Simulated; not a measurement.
Basis sets compared for InCl2(OiPr) (C3H7Cl2InO). The state is a singlet with charge 0. Geometry PBE0-D4/def2-SVP. The program on 2 threads of AMD EPYC 7R13 on a shared host and a share (18 GiB) of an NVIDIA H100 80GB HBM3; times are rough, and most runs start from earlier orbitals.

```csv
atom,x (Å),y (Å),z (Å)
In1,-2.372,-0.601,-0.719
Cl2,-2.126,-0.398,-3.032
Cl3,-4.503,-0.861,0.165
O4,-0.815,-0.608,0.505
C5,0.491,-0.266,0.074
C6,1.408,-0.473,1.266
C7,0.541,1.159,-0.455
H8,0.816,-0.949,-0.737
H9,1.118,0.200,2.088
H10,2.456,-0.271,0.998
H11,1.331,-1.508,1.629
H12,-0.103,1.271,-1.344
H13,0.200,1.864,0.320
H14,1.560,1.442,-0.757
```

In the def2 sets In takes a core potential; there is no spin–orbit coupling. B3LYP takes the VWN-RPA correlation.

Binding counts from free atoms (In doublet, Cl doublet, O triplet, C triplet, H doublet) in the same basis, without a counterpoise term.

```csv
level,functions,energy (Eh),HOMO (eV),LUMO (eV),binding per atom (eV),wall time
PBE-D4/def2-SVP,153,-1303.3548,-6.48,-3.32,3.87,2.8 s
PBE-D4/def2-TZVP (with forces),290,-1303.9062,-6.67,-3.47,3.84,8.5 s
B3LYP-D4/def2-TZVP,290,-1304.6348,-7.93,-2.92,3.74,9.5 s
PBE0-D4/def2-SVP,153,-1303.4526,-8.02,-2.49,3.80,4.2 s
PBE0-D4/def2-TZVP,290,-1303.9958,-8.14,-2.61,3.78,7.5 s
```

(1) Estimate the rows for PBE-D4/def2-TZVPD, B3LYP-D4/def2-TZVPD, PBE0-D4/def2-TZVPD.

## Answers

(1) 
```csv
level,functions,energy (Eh),HOMO (eV),LUMO (eV),binding per atom (eV),wall time
PBE-D4/def2-TZVPD,362,-1303.9085,-6.71,-3.53,3.84,3.3 s
B3LYP-D4/def2-TZVPD,362,-1304.6368,-7.96,-2.98,3.74,5 s
PBE0-D4/def2-TZVPD,362,-1303.9976,-8.17,-2.67,3.78,6.5 s
```
